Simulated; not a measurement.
Reactions of C$_{2}$H$_{9}$FSi$_{2}$ (`C[SiH2][SiH](C)F`).

Gas-phase electronic energies from the program, PBE0-D4/def2-TZVP geometries. CCSD(T)/CBS is the MP2 limit (def2-TZVPP, def2-QZVPP) plus CCSD(T) − MP2 in def2-TZVPP, frozen cores. This one scheme is used for every species. Functionals use def2-TZVPP. B3LYP here is the variant with VWN-RPA as its local correlation; programs differ in this. For Ti outer-core shells are correlated without core-valence functions, which leaves a few kJ/mol of doubt a bond. Scalar relativity is left out up to krypton. Each species was taken in one conformer, which may not be the lowest.

```csv
reaction,r2SCAN-D4 (kJ/mol),MP2/CBS(def2) (kJ/mol),B3LYP-D4 (kJ/mol),ωB97M-V (kJ/mol),CCSD(T)/CBS(def2) (kJ/mol)
`C[SiH2][SiH](C)F` + SiH₄ → `C[SiH2][SiH](F)[SiH3]` + CH₄,-2,7,-1,8,3
`C[SiH2][SiH](C)F` + H₂S → `C[SiH](F)S` + `C[SiH3]`,-78,-88,-75,-83,-79
`C[SiH2][SiH](C)F` + `O[SiH2]O` → `C[SiH](F)O[SiH2]O` + `C[SiH3]`,-142,-151,-146,-150,-146
`C[SiH2][SiH](C)F` + `N[SiH](N)F` → `CN[SiH](N)F` + `C[SiH2][SiH2]F`,94,95,86,91,91
`C[SiH2][SiH](C)F` + HCl → `C[SiH](F)[SiH2]Cl` + CH₄,-103,-106,-104,-101,-101
`C[SiH2][SiH](C)F` + H–F → `C[SiH](F)[SiH2]F` + CH₄,-129,-124,-132,-128,-124
`C[SiH2][SiH](C)F` + `[SH][Ti]([Cl])([Cl])[Cl]` → `C[SiH2]F` + `C[SiH2][S][Ti]([Cl])([Cl])[Cl]`,-87,-113,-88,-93,-96
`C[SiH2][SiH](C)F` + `N=C=O` → `C[SiH](F)N=C=O` + `C[SiH3]`,-115,-129,-118,-123,-120
`C[SiH2][SiH](C)F` + `BNC=C` → `B[SiH2][SiH](C)F` + `C=CNC`,230,244,232,237,235
`C[SiH2][SiH](C)F` → `C[SiH2]F` + `C[SiH]`,246,236,222,217,224
```

Largest T1 diagnostic: 0.026, for `[SH][Ti]([Cl])([Cl])[Cl]`, so its coupled-cluster energy is less sure.

Wall times of runs on species here (2 to 14 atoms): PBE0-D4/def2-TZVPP single point (25 runs), 0.15 to 8.6 s each on 2 to 4 threads, plus one NVIDIA H100 GPU for 3 of the runs; PBE0-D4/def2-TZVP vibrational analysis (23 runs), 1.2 s to 3.7 min each on 2 to 4 threads, plus one NVIDIA H100 GPU for one of the runs. They ran on various AMD EPYC, Arm Neoverse and Intel Xeon processors (where recorded). Some hosts and some GPUs were shared, and the program was a development build.
